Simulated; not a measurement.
Task: The mean radii <r> (bohr) of the occupied orbitals of an atom or ion are listed with their occupations. Calculated with a radial shooting solver on a logarithmic mesh with Libxc functionals: Dirac Kohn-Sham, LB94 model potential, spin-unpolarised, spherical densities, finite nucleus; Fermi nuclear charge, rms radius of each element as measured or else 0.836 A^(1/3) + 0.57 fm.

| orbital | occ. | <r> |
|---|---|---|
| 1s1/2 | 2 | 0.01239 |
| 2s1/2 | 2 | 0.05108 |
| 2p1/2 | 2 | 0.04090 |
| 2p3/2 | 4 | 0.05200 |
| 3s1/2 | 2 | 0.1334 |
| 3p1/2 | 2 | 0.1247 |
| 3p3/2 | 4 | 0.1445 |
| 3d3/2 | 4 | 0.1241 |
| 3d5/2 | 6 | 0.1298 |
| 4s1/2 | 2 | 0.2884 |
| 4p1/2 | 2 | 0.2852 |
| 4p3/2 | 4 | 0.3232 |
| 4d3/2 | 4 | 0.3171 |
| 4d5/2 | 6 | 0.3280 |
| 4f5/2 | 6 | 0.3106 |
| 4f7/2 | 8 | 0.3158 |
| 5s1/2 | 2 | 0.5794 |
| 5p1/2 | 2 | 0.5947 |
| 5p3/2 | 4 | 0.6672 |
| 5d3/2 | 4 | 0.7129 |
| 5d5/2 | 6 | 0.7338 |
| 6s1/2 | 2 | 1.074 |

Name the element and its charge. Open shells, if any, fill j = l - 1/2 first.

Result: Z = 98, californium, charge +18: Cf18+ in [Hg]. The 1s radius gives Z: for a bare nucleus <r> = (2 gamma + 1)/(2Z) with gamma = sqrt(1 - (Z/c)^2), 0.01223 bohr for Z = 98, and screening makes it slightly larger (0.01239 here). The occupations add up to 80, and the charge is Z minus that.

Timing: the calculation behind this took 0.21 s on one thread (processor not recorded).
